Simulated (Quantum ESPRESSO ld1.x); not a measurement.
As3+, 30 electrons, occupied as [Ar] 3d9.5 4s2 4p0.5 (fractional occupations, a model configuration). Calculated with ld1.x of Quantum ESPRESSO 7.5: Dirac Kohn-Sham, LDA (Slater exchange, VWN5 correlation), spin-unpolarised, spherical densities, point nucleus; open shells are shared between the two j in proportion to 2j + 1.

Normalised radial functions P(r) = r R(r) (large component), r in bohr:

| r | 4d5/2 |
|---|---|
| 0.002028 | 0.0000 |
| 0.002324 | 0.0000 |
| 0.002684 | 0.0000 |
| 0.0031 | 0.0000 |
| 0.00358 | 0.0000 |
| 0.004101 | 0.0000 |
| 0.004736 | 0.0000 |
| 0.00547 | 0.0000 |
| 0.006317 | 0.0000 |
| 0.007237 | 0.0001 |
| 0.008358 | 0.0001 |
| 0.009653 | 0.0001 |
| 0.01115 | 0.0002 |
| 0.01277 | 0.0003 |
| 0.01475 | 0.0004 |
| 0.01703 | 0.0006 |
| 0.01967 | 0.0009 |
| 0.02254 | 0.0013 |
| 0.02603 | 0.0019 |
| 0.03006 | 0.0028 |
| 0.03472 | 0.0042 |
| 0.04009 | 0.0061 |
| 0.04594 | 0.0086 |
| 0.05305 | 0.0123 |
| 0.06127 | 0.0175 |
| 0.07076 | 0.0245 |
| 0.08106 | 0.0334 |
| 0.09362 | 0.0456 |
| 0.1081 | 0.0614 |
| 0.1249 | 0.0811 |
| 0.1431 | 0.1037 |
| 0.1652 | 0.1316 |
| 0.1908 | 0.1630 |
| 0.2204 | 0.1963 |
| 0.2525 | 0.2276 |
| 0.2916 | 0.2574 |
| 0.3367 | 0.2798 |
| 0.3889 | 0.2907 |
| 0.4455 | 0.2866 |
| 0.5145 | 0.2640 |
| 0.5942 | 0.2208 |
| 0.6863 | 0.1566 |
| 0.7925 | 0.0722 |
| 0.908 | -0.0239 |
| 1.049 | -0.1392 |
| 1.211 | -0.2629 |
| 1.399 | -0.3869 |
| 1.602 | -0.4949 |
| 1.851 | -0.5877 |
| 2.137 | -0.6455 |
| 2.468 | -0.6576 |
| 2.828 | -0.6233 |
| 3.266 | -0.5431 |
| 3.772 | -0.4321 |
| 4.356 | -0.3108 |
| 4.99 | -0.2054 |
| 5.763 | -0.1172 |
| 6.656 | -0.0580 |
| 7.687 | -0.0244 |
| 8.807 | -0.0091 |
| 10.17 | -0.0026 |
| 11.75 | -0.0006 |

4d5/2 (empty): eigenvalue -18.862 eV, 1 radial node at r = 0.879 bohr, <r> = 2.74 bohr, 90 % of the charge inside 4.09 bohr.

The run behind this needed 1.2 s (wall time) on one thread (processor not recorded).
